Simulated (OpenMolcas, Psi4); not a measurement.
## CH2NOSn (SMILES O=C=[N][SnH2]): the vertical energy of the quartet above the doublet, rung by rung

CH2NOSn has 6 atoms, charge 0, and is taken as a doublet. As SMILES, `O=C=[N][SnH2]`. The coordinates come from a PBE0-D4/def2-TZVP relaxation.

Quantity: the vertical energy of the quartet above the doublet, in eV. The values are calculated.

| level | kind | program | value (eV) | CPU time (all runs) |
| --- | --- | --- | --- | --- |
| U-revPBE/def2-SVP (core potential) | GGA | OpenMolcas | 5.69 | - |
| UBLYP/def2-SVP (core potential) | GGA | Psi4 | 5.73 | 31 s |
| UPBE/def2-SVP (core potential) | GGA | OpenMolcas | 5.68 | - |
| U-r2SCAN/def2-SVP (core potential) | meta-GGA | Psi4 | 5.84 | 74 s |
| UM06-L/def2-SVP (core potential) | meta-GGA | OpenMolcas | 6.20 | - |
| U-wB97M-V/def2-SVP (core potential) | range-separated hybrid | Psi4 | 6.43 | 3.7 min |
| UB2PLYP/def2-SVP (core potential, density fitting for correlation) | double hybrid | Psi4 | 6.36 | 33 s |
| UMP3/def2-SVP (core potential) | perturbation theory | Psi4 | 6.85 | 15 s |

Spin-orbit coupling, which can split open shells on such heavy atoms by tenths of an eV, is left out. The values span 5.68 to 6.85 eV. In the correlated wave-function rows the outer d shell of Sn is correlated, in sets not made for it. Times are those of the runs behind each value, whatever else they computed, on shared processors of several kinds: orders of magnitude only.

Hardware for the timed runs behind this: one thread of Intel Xeon 6975P-C (Granite Rapids). The hosts were shared with other jobs.
